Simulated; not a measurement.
A set of 12 reactions (redistribution), with CCSD(T)/CBS values in kJ/mol:

```json
{"reaction": "`CCB(S)O[SiH3]` + `O[Si]Br` → `CCB(O)O[SiH3]` + `S[Si]Br`", "ΔE": "-25.7"}
{"reaction": "`S[SiH](S)Cl` + `Cl[SiH]1CBC1` → `S[Si](S)(Cl)Cl` + `B1C[SiH2]C1`", "ΔE": "3.6"}
{"reaction": "`[GeH3][CH]1[SiH2][SiH2]1` + `BC(C)C` → `C[CH](C)[GeH3]` + `BC1[SiH2][SiH2]1`", "ΔE": "-37.3"}
{"reaction": "`C[O][Sn][Cl]` + `CO[SiH](Cl)O[SiH3]` → `[SiH3][O][Sn][Cl]` + `CO[SiH](Cl)OC`", "ΔE": "6.3"}
{"reaction": "`N[SiH2]C=O` + `[SiH3][O][GeH2][SH]` → `N[SiH2][GeH2][SH]` + `O=CO[SiH3]`", "ΔE": "-7.1"}
{"reaction": "`C[O][Ge][SH]` + `N[AsH][SiH3]` → `[NH2][Ge][SH]` + `CO[AsH][SiH3]`", "ΔE": "2.3"}
{"reaction": "`[OH][Ga]([SH])[Cl]` + `CO[SiH2][AlH2]` → `C[O][Ga]([OH])[Cl]` + `[AlH2][SiH2]S`", "ΔE": "60.9"}
{"reaction": "`O[SiH](F)[SeH]` + `C#CO[SiH2]F` → `O[SiH](F)O[SiH2]F` + `C#C[SeH]`", "ΔE": "-134.7"}
{"reaction": "`[CH3][GeH2][GeH3]` + `[F][Al]1[CH2][SiH2]1` → `[CH3][GeH2][F]` + `[GeH3][Al]1[CH2][SiH2]1`", "ΔE": "107.6"}
{"reaction": "`O[BH][GeH2][CH2]O` + `C[SiH](O)[SiH3]` → `C[SiH](O)BO` + `O[CH2][GeH2][SiH3]`", "ΔE": "-3.4"}
{"reaction": "`N[SiH2]O[Si](N)(O)O` + `C[SeH]` → `N[SiH2][SeH]` + `CO[Si](N)(O)O`", "ΔE": "108.8"}
{"reaction": "`[OH][Ga]([SH])[Cl]` + `BCC(C)C` → `C[CH](C)[Ga]([OH])[SH]` + `BCCl`", "ΔE": "159.9"}
```

Gas-phase electronic energies from the program, PBE0-D4/def2-TZVP geometries. CCSD(T)/CBS adds triple-zeta CCSD(T) − MP2 to the extrapolated MP2 energy (def2 sets, frozen cores). This one scheme is used for every species. Functionals use def2-TZVPP. B3LYP here is the variant with VWN-RPA as its local correlation; programs differ in this. Elements past krypton have def2 core potentials. For As, Br, Ga, Ge, Se, Sn outer-core shells are correlated without core-valence functions, which leaves a few kJ/mol of doubt a bond. Scalar relativity is left out up to krypton. One conformer a species, not always the lowest.

**Question.** Give the mean, mean absolute and largest difference (level minus CCSD(T)/CBS, kJ/mol) for: PBE-D4, r2SCAN-D4, PBE0-D4, B3LYP-D4, ωB97X-V, ωB97M-V, r2SCAN, PBE0, B3LYP, HF/def2-TZVPP, MP2/def2-TZVPP, CCSD/def2-TZVPP, CCSD(T)/def2-TZVPP, MP2/CBS(def2). (An estimate is asked.)

**Answer.** Computed: 
| level | mean | mean absolute | largest |
| --- | --- | --- | --- |
| PBE-D4 | -2.8 | 8.8 | 28.1 |
| r2SCAN-D4 | -0.7 | 4.4 | -13.8 |
| PBE0-D4 | -1.5 | 5.9 | 21.3 |
| B3LYP-D4 | 0.6 | 2.6 | 8.6 |
| ωB97X-V | 0.8 | 3.9 | 10.9 |
| ωB97M-V | 1.0 | 2.6 | 8.3 |
| r2SCAN | -0.8 | 4.6 | -14.1 |
| PBE0 | -1.8 | 6.5 | 21.6 |
| B3LYP | 0.1 | 3.8 | 8.9 |
| HF/def2-TZVPP | 3.5 | 9.7 | 26.6 |
| MP2/def2-TZVPP | 0.9 | 3.4 | 9.0 |
| CCSD/def2-TZVPP | 1.0 | 2.8 | 9.3 |
| CCSD(T)/def2-TZVPP | 0.3 | 2.0 | 6.6 |
| MP2/CBS(def2) | 0.6 | 2.1 | 6.5 |

The largest T1 diagnostic in the set is 0.017, for `C[O][Sn][Cl]` (customary mark 0.02).

CCSD(T)/CBS is a level of theory with its own doubt, and the functionals carry their triple-zeta basis error, so these figures describe this set and don't rank the functionals.

Wall times of runs on species here (4 to 16 atoms): PBE-D4/def2-TZVPP single point (47 runs), 0.95 to 23 s each on 2 to 4 threads, plus one NVIDIA H100 GPU for 7 of the runs; B3LYP-D4/def2-TZVPP single point (47 runs), 1.4 to 37 s each on 2 to 4 threads, plus one NVIDIA H100 GPU for 7 of the runs; wB97X-V/def2-TZVPP single point (47 runs), 2.5 to 54 s each on 2 to 4 threads, plus one NVIDIA H100 GPU for 7 of the runs; B97M-V/def2-TZVPP single point (31 runs), 3 to 25 s each on 2 to 4 threads; PBE0-D4/def2-TZVP relaxation (47 runs), 9 s to 2.6 min each on 2 to 4 threads, plus one NVIDIA H100 GPU for 9 of the runs; PBE0-D4/def2-TZVP vibrational analysis (31 runs), 29 s to 13 min each on 2 to 4 threads. They ran on various AMD EPYC, Arm Neoverse and Intel Xeon processors (where recorded). Some hosts and some GPUs were shared with other jobs. The program was a development build.
